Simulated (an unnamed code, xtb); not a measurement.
One start, two levels: SbBr3 (intended: SMILES [Br][Sb]([Br])[Br]), every atom displaced at random, sigma 0.30 A.

```xyz
4

Sb     0.1010     0.2971     1.3694
Br     1.7415    -0.1033    -1.2832
Br    -1.6216     1.2844    -1.6158
Br    -0.2211    -1.4782     1.5296
```
Charge 0, spin multiplicity 1.

With GFN2-xTB (xtb) the first stationary point (minimum) lies 325.3 kcal/mol below the start; the intended bonds are there; point group C3v.

What does B3LYP (VWN5)/def2-TZVP with def2 ECPs, restricted (unnamed code) give from the same start?

The same connectivity: the first stationary point (minimum) lies 247.5 kcal/mol below the start; the intended bonds are there; point group C3v.
Distances (Å): Sb1–Br2 2.532, Sb1–Br3 2.532, Sb1–Br4 2.532; angles (°): Br2–Sb1–Br3 99.5, Br2–Sb1–Br4 99.4, Br3–Sb1–Br4 99.5.  Bonds are judged by distance (1.2 times the sum of covalent radii, 1.32 for bridging hydrogen, 1.5 where pieces are held stiffly; atoms across a flat four-ring of two O, N, S or halogen bridges, and doubly bridged s-block atoms, are not joined).
